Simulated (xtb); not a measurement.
xtb input (GFN1-xTB):

```bash
xtb mol.xyz --gfn 1 --sp --chrg -1 --uhf 0
```
mol.xyz:
```
3

O      0.72648472    -0.37165007     0.01184410
O     -0.57788575     0.41299156    -0.01217155
H     -1.18879170    -0.33073200     0.00261956
```

Output:

```
-----------------------------------------------------------
     |                   =====================                   |
     |                           x T B                           |
     |                   =====================                   |
     |                         S. Grimme                         |
     |          Mulliken Center for Theoretical Chemistry        |
     |                    University of Bonn                     |
      -----------------------------------------------------------

   xtb is free software: you can redistribute it and/or modify it under
   the terms of the GNU Lesser General Public License as published by
   the Free Software Foundation, either version 3 of the License, or
   (at your option) any later version.

   xtb is distributed in the hope that it will be useful,
   but WITHOUT ANY WARRANTY; without even the implied warranty of
   MERCHANTABILITY or FITNESS FOR A PARTICULAR PURPOSE.  See the
   GNU Lesser General Public License for more details.

   Cite this work as:
   * C. Bannwarth, E. Caldeweyher, S. Ehlert, A. Hansen, P. Pracht,
     J. Seibert, S. Spicher, S. Grimme, WIREs Comput. Mol. Sci., 2020, 11,
     e01493. DOI: 10.1002/wcms.1493

   for GFN2-xTB:
   * C. Bannwarth, S. Ehlert and S. Grimme., J. Chem. Theory Comput., 2019,
     15, 1652-1671. DOI: 10.1021/acs.jctc.8b01176
   for GFN1-xTB:
   * S. Grimme, C. Bannwarth, P. Shushkov, J. Chem. Theory Comput., 2017,
     13, 1989-2009. DOI: 10.1021/acs.jctc.7b00118
   for GFN0-xTB:
   * P. Pracht, E. Caldeweyher, S. Ehlert, S. Grimme, ChemRxiv, 2019, preprint.
     DOI: 10.26434/chemrxiv.8326202.v1
   for GFN-FF:
   * S. Spicher and S. Grimme, Angew. Chem. Int. Ed., 2020, 59, 15665-15673.
     DOI: 10.1002/anie.202004239

   for ALPB and GBSA implicit solvation:
   * S. Ehlert, M. Stahn, S. Spicher, S. Grimme, J. Chem. Theory Comput.,
     2021, 17, 4250-4261. DOI: 10.1021/acs.jctc.1c00471

   for ddCOSMO and CPCM-X implicit solvation:
   * M. Stahn, S. Ehlert, S. Grimme, J. Phys. Chem. A,
     2023, XX, XXXX-XXXX. DOI: 10.1021/acs.jpca.3c04382

   for DFT-D4:
   * E. Caldeweyher, C. Bannwarth and S. Grimme, J. Chem. Phys., 2017,
     147, 034112. DOI: 10.1063/1.4993215
   * E. Caldeweyher, S. Ehlert, A. Hansen, H. Neugebauer, S. Spicher,
     C. Bannwarth and S. Grimme, J. Chem. Phys., 2019, 150, 154122.
     DOI: 10.1063/1.5090222
   * E. Caldeweyher, J.-M. Mewes, S. Ehlert and S. Grimme, Phys. Chem. Chem. Phys.
     2020, 22, 8499-8512. DOI: 10.1039/D0CP00502A

   for sTDA-xTB:
   * S. Grimme and C. Bannwarth, J. Chem. Phys., 2016, 145, 054103.
     DOI: 10.1063/1.4959605

   in the mass-spec context:
   * V. Asgeirsson, C. Bauer and S. Grimme, Chem. Sci., 2017, 8, 4879.
     DOI: 10.1039/c7sc00601b
   * J. Koopman and S. Grimme, ACS Omega 2019, 4, 12, 15120-15133.
     DOI: 10.1021/acsomega.9b02011

   for metadynamics refer to:
   * S. Grimme, J. Chem. Theory Comput., 2019, 155, 2847-2862
     DOI: 10.1021/acs.jctc.9b00143

   for SPH calculations refer to:
   * S. Spicher and S. Grimme, J. Chem. Theory Comput., 2021, 17, 1701-1714
     DOI: 10.1021/acs.jctc.0c01306

   for ONIOM refer to:
   * C. Plett, A. Katbashev, S. Ehlert, S. Grimme, M. Bursch,
     Phys. Chem. Chem. Phys., 2023, 25, 17860-17868. DOI: 10.1039/D3CP02178E

   for DIPRO refer to:
   * J. Kohn, N. Gildemeister, S. Grimme, D. Fazzi, A. Hansen,
     J. Chem. Phys., 2023, just accepted.

   for PTB refer to:
   * S. Grimme, M. Mueller, A. Hansen, J. Chem. Phys., 2023, 158, 124111.
     DOI: 10.1063/5.0137838

   with help from (in alphabetical order)
   P. Atkinson, C. Bannwarth, F. Bohle, G. Brandenburg, E. Caldeweyher
   M. Checinski, S. Dohm, S. Ehlert, S. Ehrlich, I. Gerasimov, C. Hölzer
   A. Katbashev, J. Kohn, J. Koopman, C. Lavigne, S. Lehtola, F. März, M. Müller,
   F. Musil, H. Neugebauer, J. Pisarek, C. Plett, P. Pracht, F. Pultar,
   J. Seibert, P. Shushkov, S. Spicher, M. Stahn, M. Steiner, T. Strunk,
   J. Stückrath, T. Rose, and J. Unsleber

   ID    Z sym.   atoms
    1    8 O      1, 2
    2    1 H      3

           -------------------------------------------------
          |                Calculation Setup                |
           -------------------------------------------------

           -------------------------------------------------
          |                 G F N 1 - x T B                 |
           -------------------------------------------------

        Reference                      10.1021/acs.jctc.7b00118
      * Hamiltonian:
        H0-scaling (s, p, d)           1.850000    2.250000    2.000000
        zeta-weighting                 0.000000
      * Dispersion:
        s8                             2.400000
        a1                             0.630000
        a2                             5.000000
        s9                             0.000000
      * Repulsion:
        kExp                           1.500000
        rExp                           1.000000
      * Coulomb:
        alpha                          2.000000
        third order                    atomic
        anisotropic                    false
      * Halogen bond correction:
        rad-scale                      1.300000
        damping                        0.440000

          ...................................................
          :                      SETUP                      :
          :.................................................:
          :  # basis functions                  10          :
          :  # atomic orbitals                  10          :
          :  # shells                            6          :
          :  # electrons                        14          :
          :  # halogen bonds                     0          :
          :  max. iterations                   250          :
          :  Hamiltonian                  GFN1-xTB          :
          :  restarted?                      false          :
          :  GBSA solvation                  false          :
          :  PC potential                    false          :
          :  electronic temp.          300.0000000     K    :
          :  accuracy                    1.0000000          :
          :  -> integral cutoff          0.2500000E+02      :
          :  -> integral neglect         0.1000000E-07      :
          :  -> SCF convergence          0.1000000E-05 Eh   :
          :  -> wf. convergence          0.2000000E-04 e    :
          :  Broyden damping             0.4000000          :
          :  net charge                         -1          :
          :  unpaired electrons                  0          :
          ...................................................

 iter      E             dE          RMSdq      gap      omega  full diag
   1     -9.9991237 -0.999912E+01  0.511E+00    6.47       0.0  T
   2    -10.0132501 -0.141263E-01  0.294E+00    5.94       1.0  T
   3    -10.0135102 -0.260134E-03  0.909E-01    5.79       1.0  T
   4    -10.0135064  0.382413E-05  0.908E-02    5.74       1.0  T
   5    -10.0135150 -0.860943E-05  0.114E-03    5.77      50.7  T
   6    -10.0135150 -0.277220E-08  0.611E-05    5.77     945.3  T
   7    -10.0135150  0.250466E-12  0.275E-05    5.77    2101.0  T

   *** convergence criteria satisfied after 7 iterations ***

         #    Occupation            Energy/Eh            Energy/eV
      -------------------------------------------------------------
         1        2.0000           -0.4767500             -12.9730
         2        2.0000           -0.3705482             -10.0831
         3        2.0000           -0.2988716              -8.1327
         4        2.0000           -0.2396727              -6.5218
         5        2.0000           -0.2322624              -6.3202
         6        2.0000           -0.0982516              -2.6736
         7        2.0000           -0.0857417              -2.3332 (HOMO)
         8                          0.1264016               3.4396 (LUMO)
         9                          0.1770106               4.8167
        10                          0.6474945              17.6192
      -------------------------------------------------------------
                  HL-Gap            0.2121433 Eh            5.7727 eV
             Fermi-level            0.0203299 Eh            0.5532 eV

 SCC (total)                   0 d,  0 h,  0 min,  0.001 sec
 SCC setup                      ...        0 min,  0.000 sec (  4.317%)
 Dispersion                     ...        0 min,  0.000 sec (  2.195%)
 classical contributions        ...        0 min,  0.000 sec (  8.304%)
 integral evaluation            ...        0 min,  0.000 sec ( 17.669%)
 iterations                     ...        0 min,  0.000 sec ( 40.002%)
 molecular gradient             ...        0 min,  0.000 sec ( 20.754%)
 printout                       ...        0 min,  0.000 sec (  6.241%)

         :::::::::::::::::::::::::::::::::::::::::::::::::::::
         ::                     SUMMARY                     ::
         :::::::::::::::::::::::::::::::::::::::::::::::::::::
         :: total energy              -9.995017787975 Eh    ::
         :: gradient norm              0.028488976653 Eh/a0 ::
         :: HOMO-LUMO gap              5.772714255139 eV    ::
         ::.................................................::
         :: SCC energy               -10.013514992057 Eh    ::
         :: -> electrostatic           0.282239773065 Eh    ::
         :: repulsion energy           0.018696751562 Eh    ::
         :: dispersion energy         -0.000199547480 Eh    ::
         :: halogen bond corr.         0.000000000000 Eh    ::
         :: add. restraining           0.000000000000 Eh    ::
         :: total charge              -1.000000000000 e     ::
         :::::::::::::::::::::::::::::::::::::::::::::::::::::

           -------------------------------------------------
          |                Property Printout                |
           -------------------------------------------------

    * Orbital Energies and Occupations

         #    Occupation            Energy/Eh            Energy/eV
      -------------------------------------------------------------
         1        2.0000           -0.4767500             -12.9730
         2        2.0000           -0.3705482             -10.0831
         3        2.0000           -0.2988716              -8.1327
         4        2.0000           -0.2396727              -6.5218
         5        2.0000           -0.2322624              -6.3202
         6        2.0000           -0.0982516              -2.6736
         7        2.0000           -0.0857417              -2.3332 (HOMO)
         8                          0.1264016               3.4396 (LUMO)
         9                          0.1770106               4.8167
        10                          0.6474945              17.6192
      -------------------------------------------------------------
                  HL-Gap            0.2121433 Eh            5.7727 eV
             Fermi-level            0.0203299 Eh            0.5532 eV

  Mulliken/CM5 charges         n(s)   n(p)   n(d)
     1O    -0.73922 -0.75493   1.877  4.863  0.000
     2O    -0.51445 -0.68049   1.742  4.772  0.000
     3H     0.25367  0.43542   0.746  0.000  0.000

Wiberg/Mayer (AO) data.
largest (>0.10) Wiberg bond orders for each atom

 ---------------------------------------------------------------------------
     #   Z sym  total        # sym  WBO       # sym  WBO       # sym  WBO
 ---------------------------------------------------------------------------
     1   8 O    0.980 --     2 O    0.943
     2   8 O    1.883 --     1 O    0.943     3 H    0.940
     3   1 H    0.977 --     2 O    0.940
 ---------------------------------------------------------------------------

Topologies differ in total number of bonds
Writing topology from bond orders to xtbtopo.mol
Note: The following floating-point exceptions are signalling: IEEE_DENORMAL
normal termination of xtb

 dipole moment from electron density (au)
     X       Y       Z
  -1.3945  -0.2294  -0.0006  total (Debye):    3.592

           -------------------------------------------------
          | TOTAL ENERGY               -9.995017787975 Eh   |
          | GRADIENT NORM               0.028488976653 Eh/α |
          | HOMO-LUMO GAP               5.772714255139 eV   |
           -------------------------------------------------

------------------------------------------------------------------------
------------------------------------------------------------------------
 total:
 SCF:
```
